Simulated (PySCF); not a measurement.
Cartesian coordinates (Å):
```xyz
8

B      1.0095     0.1418     0.0359
Al     1.5261    -1.4077     1.3040
Si    -0.9281     0.1823    -0.3790
H      1.5735     1.2124     0.0359
H      1.5852    -0.6791    -0.7204
H     -1.7196     1.0918     0.5224
H     -1.4191     0.6032    -1.7477
H     -1.6275    -1.1447    -0.2147
```
Charge -1, spin multiplicity 1.

Question: Estimate the total energy and HOMO that B3LYP-D3(BJ)/def2-TZVPD in PySCF 2.14.0 returns for this input.

Answer: 
The total energy comes out as -559.8624 Ha and the HOMO comes out as -0.03 eV.
